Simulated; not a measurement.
Molecular dynamics of C₃H₇AlOS

Input file:

```yaml
crystal:
  periodic: [false, false, false]
  atoms:
    - { symbol: C, position_ang: [-1.272266, -1.207951, 1.645703] }
    - { symbol: Al, position_ang: [-0.24063, -0.258979, 0.364556] }
    - { symbol: C, position_ang: [1.070707, -0.760998, -0.927706] }
    - { symbol: S, position_ang: [1.807824, 0.81684, -1.452532] }
    - { symbol: C, position_ang: [0.405333, 1.903468, -0.895685] }
    - { symbol: O, position_ang: [-0.362696, 1.431417, 0.227309] }
    - { symbol: H, position_ang: [-2.249109, -1.494508, 1.242084] }
    - { symbol: H, position_ang: [-0.781525, -2.12937, 1.973022] }
    - { symbol: H, position_ang: [-1.46332, -0.604431, 2.5383] }
    - { symbol: H, position_ang: [1.863516, -1.393136, -0.508594] }
    - { symbol: H, position_ang: [0.659572, -1.312504, -1.786199] }
    - { symbol: H, position_ang: [-0.274428, 2.088288, -1.760843] }
    - { symbol: H, position_ang: [0.857221, 2.887065, -0.644515] }
basis:
  gaussian: { orbitals: STO-3G }
hamiltonian:
  xc: pbe0
md:
  timestep: 1.0
  n_steps: 189
  ensemble: nvt_nose_hoover
  temperature: 500.0
  initial_velocities: maxwell_boltzmann
  seed: 431125
scf:
  lower_state_search: "off"
```

Command:

```bash
$ dft run input.yaml --threads 1 --pin off --max-ram 2048MiB --backend cpu --events-out ev --progress --plain --runs-dir out
```

It starts from a relaxed structure.

Output, in part (one step line in 2, the closing report, with atoms numbered from 0):

```
md step     0: t =     0.00 fs  T =   500.0 K  F+E_penalty+E_count = -22428.76144586 eV  E_kin = 0.710930 eV  conserved = -22428.05051586 eV  (14 SCF iters)
md step     2: t =     2.00 fs  T =   403.5 K  F+E_penalty+E_count = -22428.61694934 eV  E_kin = 0.573691 eV  conserved = -22428.04326867 eV  (18 SCF iters)
md step     4: t =     4.00 fs  T =   293.0 K  F+E_penalty+E_count = -22428.46146839 eV  E_kin = 0.416599 eV  conserved = -22428.04495959 eV  (18 SCF iters)
md step     6: t =     6.00 fs  T =   201.5 K  F+E_penalty+E_count = -22428.32734986 eV  E_kin = 0.286539 eV  conserved = -22428.04106986 eV  (19 SCF iters)
md step     8: t =     8.00 fs  T =   229.3 K  F+E_penalty+E_count = -22428.36850827 eV  E_kin = 0.326003 eV  conserved = -22428.04304648 eV  (18 SCF iters)
md step    10: t =    10.00 fs  T =   296.5 K  F+E_penalty+E_count = -22428.46883496 eV  E_kin = 0.421583 eV  conserved = -22428.04832814 eV  (18 SCF iters)
md step    12: t =    12.00 fs  T =   254.3 K  F+E_penalty+E_count = -22428.40282833 eV  E_kin = 0.361603 eV  conserved = -22428.04298607 eV  (18 SCF iters)
md step    14: t =    14.00 fs  T =   224.9 K  F+E_penalty+E_count = -22428.36244615 eV  E_kin = 0.319708 eV  conserved = -22428.04522138 eV  (18 SCF iters)
md step    16: t =    16.00 fs  T =   195.2 K  F+E_penalty+E_count = -22428.31613904 eV  E_kin = 0.277530 eV  conserved = -22428.04185100 eV  (19 SCF iters)
md step    18: t =    18.00 fs  T =   241.5 K  F+E_penalty+E_count = -22428.38443749 eV  E_kin = 0.343371 eV  conserved = -22428.04524316 eV  (19 SCF iters)
md step    20: t =    20.00 fs  T =   261.7 K  F+E_penalty+E_count = -22428.41233198 eV  E_kin = 0.372069 eV  conserved = -22428.04572107 eV  (19 SCF iters)
md step    22: t =    22.00 fs  T =   239.8 K  F+E_penalty+E_count = -22428.37820349 eV  E_kin = 0.340988 eV  conserved = -22428.04404878 eV  (19 SCF iters)
md step    24: t =    24.00 fs  T =   222.7 K  F+E_penalty+E_count = -22428.35306554 eV  E_kin = 0.316596 eV  conserved = -22428.04473955 eV  (18 SCF iters)
md step    26: t =    26.00 fs  T =   204.0 K  F+E_penalty+E_count = -22428.32315044 eV  E_kin = 0.290120 eV  conserved = -22428.04272680 eV  (18 SCF iters)
md step    28: t =    28.00 fs  T =   225.5 K  F+E_penalty+E_count = -22428.35617447 eV  E_kin = 0.320594 eV  conserved = -22428.04689878 eV  (18 SCF iters)
md step    30: t =    30.00 fs  T =   172.8 K  F+E_penalty+E_count = -22428.27593836 eV  E_kin = 0.245680 eV  conserved = -22428.04324154 eV  (19 SCF iters)
md step    32: t =    32.00 fs  T =   139.6 K  F+E_penalty+E_count = -22428.22762359 eV  E_kin = 0.198434 eV  conserved = -22428.04352364 eV  (19 SCF iters)
md step    34: t =    34.00 fs  T =   158.1 K  F+E_penalty+E_count = -22428.25098937 eV  E_kin = 0.224797 eV  conserved = -22428.04196602 eV  (19 SCF iters)
md step    36: t =    36.00 fs  T =   259.7 K  F+E_penalty+E_count = -22428.39493914 eV  E_kin = 0.369258 eV  conserved = -22428.04361070 eV  (19 SCF iters)
md step    38: t =    38.00 fs  T =   373.9 K  F+E_penalty+E_count = -22428.55835918 eV  E_kin = 0.531669 eV  conserved = -22428.04825294 eV  (18 SCF iters)
md step    40: t =    40.00 fs  T =   349.5 K  F+E_penalty+E_count = -22428.51611901 eV  E_kin = 0.496938 eV  conserved = -22428.04502920 eV  (19 SCF iters)
md step    42: t =    42.00 fs  T =   266.8 K  F+E_penalty+E_count = -22428.39360669 eV  E_kin = 0.379329 eV  conserved = -22428.04383317 eV  (19 SCF iters)
md step    44: t =    44.00 fs  T =   213.6 K  F+E_penalty+E_count = -22428.31183045 eV  E_kin = 0.303775 eV  conserved = -22428.04056233 eV  (19 SCF iters)
md step    46: t =    46.00 fs  T =   286.6 K  F+E_penalty+E_count = -22428.41545593 eV  E_kin = 0.407540 eV  conserved = -22428.04364674 eV  (19 SCF iters)
md step    48: t =    48.00 fs  T =   378.7 K  F+E_penalty+E_count = -22428.54501151 eV  E_kin = 0.538442 eV  conserved = -22428.04697157 eV  (18 SCF iters)
md step    50: t =    50.00 fs  T =   359.8 K  F+E_penalty+E_count = -22428.51148434 eV  E_kin = 0.511640 eV  conserved = -22428.04557136 eV  (18 SCF iters)
md step    52: t =    52.00 fs  T =   262.9 K  F+E_penalty+E_count = -22428.36676808 eV  E_kin = 0.373816 eV  conserved = -22428.04324765 eV  (18 SCF iters)
md step    54: t =    54.00 fs  T =   196.8 K  F+E_penalty+E_count = -22428.26701883 eV  E_kin = 0.279807 eV  conserved = -22428.04087529 eV  (18 SCF iters)
md step    56: t =    56.00 fs  T =   234.1 K  F+E_penalty+E_count = -22428.31989108 eV  E_kin = 0.332790 eV  conserved = -22428.04411937 eV  (18 SCF iters)
md step    58: t =    58.00 fs  T =   278.1 K  F+E_penalty+E_count = -22428.37845446 eV  E_kin = 0.395439 eV  conserved = -22428.04427591 eV  (19 SCF iters)
md step    60: t =    60.00 fs  T =   294.4 K  F+E_penalty+E_count = -22428.39777360 eV  E_kin = 0.418526 eV  conserved = -22428.04541995 eV  (18 SCF iters)
md step    62: t =    62.00 fs  T =   258.2 K  F+E_penalty+E_count = -22428.33862875 eV  E_kin = 0.367119 eV  conserved = -22428.04254719 eV  (18 SCF iters)
md step    64: t =    64.00 fs  T =   263.8 K  F+E_penalty+E_count = -22428.34201810 eV  E_kin = 0.375123 eV  conserved = -22428.04252324 eV  (18 SCF iters)
md step    66: t =    66.00 fs  T =   313.3 K  F+E_penalty+E_count = -22428.41008729 eV  E_kin = 0.445529 eV  conserved = -22428.04556985 eV  (19 SCF iters)
md step    68: t =    68.00 fs  T =   298.0 K  F+E_penalty+E_count = -22428.38147783 eV  E_kin = 0.423695 eV  conserved = -22428.04465942 eV  (19 SCF iters)
md step    70: t =    70.00 fs  T =   231.4 K  F+E_penalty+E_count = -22428.28041656 eV  E_kin = 0.328985 eV  conserved = -22428.04345595 eV  (19 SCF iters)
md step    72: t =    72.00 fs  T =   182.5 K  F+E_penalty+E_count = -22428.20360564 eV  E_kin = 0.259444 eV  conserved = -22428.04018523 eV  (19 SCF iters)
md step    74: t =    74.00 fs  T =   249.8 K  F+E_penalty+E_count = -22428.29841435 eV  E_kin = 0.355248 eV  conserved = -22428.04347022 eV  (18 SCF iters)
md step    76: t =    76.00 fs  T =   341.8 K  F+E_penalty+E_count = -22428.42421399 eV  E_kin = 0.485991 eV  conserved = -22428.04473591 eV  (18 SCF iters)
md step    78: t =    78.00 fs  T =   367.9 K  F+E_penalty+E_count = -22428.45602512 eV  E_kin = 0.523133 eV  conserved = -22428.04700203 eV  (18 SCF iters)
md step    80: t =    80.00 fs  T =   272.6 K  F+E_penalty+E_count = -22428.30931715 eV  E_kin = 0.387662 eV  conserved = -22428.04265046 eV  (19 SCF iters)
md step    82: t =    82.00 fs  T =   206.5 K  F+E_penalty+E_count = -22428.20688300 eV  E_kin = 0.293627 eV  conserved = -22428.03917744 eV  (19 SCF iters)
md step    84: t =    84.00 fs  T =   294.5 K  F+E_penalty+E_count = -22428.33016606 eV  E_kin = 0.418777 eV  conserved = -22428.04259097 eV  (19 SCF iters)
md step    86: t =    86.00 fs  T =   431.3 K  F+E_penalty+E_count = -22428.51914113 eV  E_kin = 0.613200 eV  conserved = -22428.04508109 eV  (18 SCF iters)
md step    88: t =    88.00 fs  T =   481.9 K  F+E_penalty+E_count = -22428.58340309 eV  E_kin = 0.685171 eV  conserved = -22428.04747505 eV  (18 SCF iters)
md step    90: t =    90.00 fs  T =   373.1 K  F+E_penalty+E_count = -22428.41425304 eV  E_kin = 0.530428 eV  conserved = -22428.04232016 eV  (18 SCF iters)
md step    92: t =    92.00 fs  T =   277.8 K  F+E_penalty+E_count = -22428.27042370 eV  E_kin = 0.394996 eV  conserved = -22428.04066210 eV  (18 SCF iters)
md step    94: t =    94.00 fs  T =   274.4 K  F+E_penalty+E_count = -22428.26024008 eV  E_kin = 0.390096 eV  conserved = -22428.04114265 eV  (18 SCF iters)
md step    96: t =    96.00 fs  T =   344.5 K  F+E_penalty+E_count = -22428.35609073 eV  E_kin = 0.489868 eV  conserved = -22428.04366466 eV  (18 SCF iters)
md step    98: t =    98.00 fs  T =   391.1 K  F+E_penalty+E_count = -22428.41627345 eV  E_kin = 0.556022 eV  conserved = -22428.04555456 eV  (18 SCF iters)
md step   100: t =   100.00 fs  T =   336.8 K  F+E_penalty+E_count = -22428.32820517 eV  E_kin = 0.478855 eV  conserved = -22428.04223538 eV  (18 SCF iters)
md step   102: t =   102.00 fs  T =   289.8 K  F+E_penalty+E_count = -22428.25467846 eV  E_kin = 0.412052 eV  conserved = -22428.04184447 eV  (18 SCF iters)
md step   104: t =   104.00 fs  T =   287.7 K  F+E_penalty+E_count = -22428.24578390 eV  E_kin = 0.409079 eV  conserved = -22428.04171164 eV  (18 SCF iters)
md step   106: t =   106.00 fs  T =   304.9 K  F+E_penalty+E_count = -22428.26744041 eV  E_kin = 0.433467 eV  conserved = -22428.04495871 eV  (19 SCF iters)
md step   108: t =   108.00 fs  T =   253.5 K  F+E_penalty+E_count = -22428.18614445 eV  E_kin = 0.360505 eV  conserved = -22428.04223651 eV  (19 SCF iters)
md step   110: t =   110.00 fs  T =   213.2 K  F+E_penalty+E_count = -22428.12260586 eV  E_kin = 0.303163 eV  conserved = -22428.04053059 eV  (19 SCF iters)
md step   112: t =   112.00 fs  T =   238.4 K  F+E_penalty+E_count = -22428.15638410 eV  E_kin = 0.339011 eV  conserved = -22428.04284549 eV  (19 SCF iters)
md step   114: t =   114.00 fs  T =   291.9 K  F+E_penalty+E_count = -22428.22605079 eV  E_kin = 0.415043 eV  conserved = -22428.04152823 eV  (18 SCF iters)
md step   116: t =   116.00 fs  T =   343.7 K  F+E_penalty+E_count = -22428.29930019 eV  E_kin = 0.488677 eV  conserved = -22428.04735181 eV  (18 SCF iters)
md step   118: t =   118.00 fs  T =   246.5 K  F+E_penalty+E_count = -22428.14907930 eV  E_kin = 0.350441 eV  conserved = -22428.04096534 eV  (19 SCF iters)
md step   120: t =   120.00 fs  T =   185.2 K  F+E_penalty+E_count = -22428.05735792 eV  E_kin = 0.263270 eV  conserved = -22428.04025101 eV  (19 SCF iters)
md step   122: t =   122.00 fs  T =   220.7 K  F+E_penalty+E_count = -22428.10356924 eV  E_kin = 0.313808 eV  conserved = -22428.03954066 eV  (19 SCF iters)
md step   124: t =   124.00 fs  T =   378.0 K  F+E_penalty+E_count = -22428.32645425 eV  E_kin = 0.537512 eV  conserved = -22428.04395852 eV  (18 SCF iters)
md step   126: t =   126.00 fs  T =   481.6 K  F+E_penalty+E_count = -22428.46960053 eV  E_kin = 0.684727 eV  conserved = -22428.04765951 eV  (18 SCF iters)
md step   128: t =   128.00 fs  T =   390.4 K  F+E_penalty+E_count = -22428.32594515 eV  E_kin = 0.555069 eV  conserved = -22428.04106118 eV  (18 SCF iters)
md step   130: t =   130.00 fs  T =   314.8 K  F+E_penalty+E_count = -22428.21354064 eV  E_kin = 0.447535 eV  conserved = -22428.04183158 eV  (19 SCF iters)
md step   132: t =   132.00 fs  T =   278.8 K  F+E_penalty+E_count = -22428.15370598 eV  E_kin = 0.396445 eV  conserved = -22428.03774142 eV  (19 SCF iters)
md step   134: t =   134.00 fs  T =   394.3 K  F+E_penalty+E_count = -22428.31820381 eV  E_kin = 0.560631 eV  conserved = -22428.04308263 eV  (19 SCF iters)
md step   136: t =   136.00 fs  T =   512.7 K  F+E_penalty+E_count = -22428.48168831 eV  E_kin = 0.728988 eV  conserved = -22428.04514973 eV  (19 SCF iters)
md step   138: t =   138.00 fs  T =   506.4 K  F+E_penalty+E_count = -22428.46239777 eV  E_kin = 0.720031 eV  conserved = -22428.04214975 eV  (18 SCF iters)
md step   140: t =   140.00 fs  T =   467.9 K  F+E_penalty+E_count = -22428.40216760 eV  E_kin = 0.665341 eV  conserved = -22428.04324626 eV  (18 SCF iters)
md step   142: t =   142.00 fs  T =   412.1 K  F+E_penalty+E_count = -22428.31276560 eV  E_kin = 0.585947 eV  conserved = -22428.03893615 eV  (19 SCF iters)
md step   144: t =   144.00 fs  T =   432.8 K  F+E_penalty+E_count = -22428.34158519 eV  E_kin = 0.615370 eV  conserved = -22428.04360083 eV  (19 SCF iters)
md step   146: t =   146.00 fs  T =   425.6 K  F+E_penalty+E_count = -22428.32493593 eV  E_kin = 0.605139 eV  conserved = -22428.04243559 eV  (19 SCF iters)
md step   148: t =   148.00 fs  T =   402.1 K  F+E_penalty+E_count = -22428.28466329 eV  E_kin = 0.571790 eV  conserved = -22428.04034715 eV  (19 SCF iters)
md step   150: t =   150.00 fs  T =   413.4 K  F+E_penalty+E_count = -22428.29882131 eV  E_kin = 0.587771 eV  conserved = -22428.04318076 eV  (18 SCF iters)
md step   152: t =   152.00 fs  T =   418.1 K  F+E_penalty+E_count = -22428.29837703 eV  E_kin = 0.594459 eV  conserved = -22428.04064224 eV  (18 SCF iters)
md step   154: t =   154.00 fs  T =   429.9 K  F+E_penalty+E_count = -22428.31469195 eV  E_kin = 0.611308 eV  conserved = -22428.04474540 eV  (18 SCF iters)
md step   156: t =   156.00 fs  T =   346.1 K  F+E_penalty+E_count = -22428.18869305 eV  E_kin = 0.492072 eV  conserved = -22428.04211178 eV  (18 SCF iters)
md step   158: t =   158.00 fs  T =   252.6 K  F+E_penalty+E_count = -22428.04980806 eV  E_kin = 0.359178 eV  conserved = -22428.03921217 eV  (19 SCF iters)
md step   160: t =   160.00 fs  T =   245.2 K  F+E_penalty+E_count = -22428.03720717 eV  E_kin = 0.348710 eV  conserved = -22428.03964300 eV  (19 SCF iters)
md step   162: t =   162.00 fs  T =   332.5 K  F+E_penalty+E_count = -22428.16145842 eV  E_kin = 0.472777 eV  conserved = -22428.04286113 eV  (18 SCF iters)
md step   164: t =   164.00 fs  T =   392.3 K  F+E_penalty+E_count = -22428.24365377 eV  E_kin = 0.557814 eV  conserved = -22428.04396533 eV  (18 SCF iters)
md step   166: t =   166.00 fs  T =   339.2 K  F+E_penalty+E_count = -22428.16339967 eV  E_kin = 0.482240 eV  conserved = -22428.04321255 eV  (18 SCF iters)
md step   168: t =   168.00 fs  T =   234.2 K  F+E_penalty+E_count = -22428.00686288 eV  E_kin = 0.332964 eV  conserved = -22428.03895219 eV  (19 SCF iters)
md step   170: t =   170.00 fs  T =   224.7 K  F+E_penalty+E_count = -22427.98997497 eV  E_kin = 0.319520 eV  conserved = -22428.03788057 eV  (19 SCF iters)
md step   172: t =   172.00 fs  T =   345.0 K  F+E_penalty+E_count = -22428.16250552 eV  E_kin = 0.490484 eV  conserved = -22428.04252511 eV  (19 SCF iters)
md step   174: t =   174.00 fs  T =   474.9 K  F+E_penalty+E_count = -22428.34355647 eV  E_kin = 0.675215 eV  conserved = -22428.04335249 eV  (19 SCF iters)
md step   176: t =   176.00 fs  T =   504.5 K  F+E_penalty+E_count = -22428.38236619 eV  E_kin = 0.717374 eV  conserved = -22428.04538540 eV  (19 SCF iters)
md step   178: t =   178.00 fs  T =   392.8 K  F+E_penalty+E_count = -22428.21262868 eV  E_kin = 0.558552 eV  conserved = -22428.03916173 eV  (19 SCF iters)
md step   180: t =   180.00 fs  T =   342.6 K  F+E_penalty+E_count = -22428.13917113 eV  E_kin = 0.487096 eV  conserved = -22428.04089784 eV  (19 SCF iters)
md step   182: t =   182.00 fs  T =   316.5 K  F+E_penalty+E_count = -22428.09768869 eV  E_kin = 0.450029 eV  conserved = -22428.03993528 eV  (19 SCF iters)
md step   184: t =   184.00 fs  T =   363.0 K  F+E_penalty+E_count = -22428.16207572 eV  E_kin = 0.516155 eV  conserved = -22428.04165972 eV  (19 SCF iters)
md step   186: t =   186.00 fs  T =   419.4 K  F+E_penalty+E_count = -22428.23971173 eV  E_kin = 0.596348 eV  conserved = -22428.04332723 eV  (19 SCF iters)
md step   188: t =   188.00 fs  T =   415.0 K  F+E_penalty+E_count = -22428.22342156 eV  E_kin = 0.590051 eV  conserved = -22428.03766351 eV  (19 SCF iters)
md step   189: t =   189.00 fs  T =   456.7 K  F+E_penalty+E_count = -22428.28250624 eV  E_kin = 0.649320 eV  conserved = -22428.03975399 eV  (19 SCF iters)
Total energy: -22428.28252645 eV, -824.2241804113 hartree
Atom 0 at    -1.276512    -1.213441     1.720984 Å, force     2.456619    -2.146555     0.225479 eV/Å
Atom 1 at    -0.341229    -0.274083     0.275237 Å, force     0.454667     0.213775     1.767857 eV/Å
Atom 2 at     1.072430    -0.727741    -0.932589 Å, force    -0.869472    -0.601940    -0.236836 eV/Å
Atom 3 at     1.824268     0.822689    -1.485446 Å, force    -0.438357     0.065775     0.240947 eV/Å
Atom 4 at     0.419471     1.885268    -0.879562 Å, force     0.009725     1.184884     0.519017 eV/Å
Atom 5 at    -0.232097     1.450204     0.353702 Å, force    -0.040818    -0.462635    -0.876880 eV/Å
Atom 6 at    -1.170046    -2.346732     1.722410 Å, force     0.135367     1.406854    -0.738490 eV/Å
Atom 7 at    -0.841231    -1.000808     2.749423 Å, force    -1.157208     0.631229    -1.363027 eV/Å
Atom 8 at    -2.333386    -1.084711     1.627370 Å, force    -1.164993     0.716185     0.690137 eV/Å
Atom 9 at     1.785416    -1.424646    -0.481796 Å, force     0.322370     0.212737     0.110086 eV/Å
Atom 10 at     0.639582    -1.282271    -1.772468 Å, force     0.147511    -0.081523    -0.391988 eV/Å
Atom 11 at    -0.357385     2.069276    -1.666412 Å, force     0.196651    -0.478137    -0.110750 eV/Å
Atom 12 at     0.847476     2.917353    -0.724649 Å, force    -0.052063    -0.660650     0.164448 eV/Å
Dipole moment:    -0.324612    -0.307905    -0.041208 e Å
```

The run went to its last step. The conserved energy stayed within 1 meV per atom of its start (net change 0.83 meV per atom), so the integration is sound. The mean temperature of the second half is 30 % below the set value. A run of 0.19 ps of so small a system gives no equilibrium averages. Limits of this set-up: minimal basis.

The same pairs are bonded in the first frame and the last. Pairs count as bonded within 1.25 times the sum of covalent radii (0.12 Å more for H–H).

Last frame:

```xyz
13
Properties=species:S:1:pos:R:3
C -1.276 -1.213 1.721
Al -0.341 -0.274 0.275
C 1.072 -0.728 -0.933
S 1.824 0.823 -1.485
C 0.419 1.885 -0.880
O -0.232 1.450 0.354
H -1.170 -2.347 1.722
H -0.841 -1.001 2.749
H -2.333 -1.085 1.627
H 1.785 -1.425 -0.482
H 0.640 -1.282 -1.772
H -0.357 2.069 -1.666
H 0.848 2.917 -0.725
```

Run time: 6.4 min on 1 thread of Arm Neoverse V2 (shared host), peak memory 0.1 GiB.
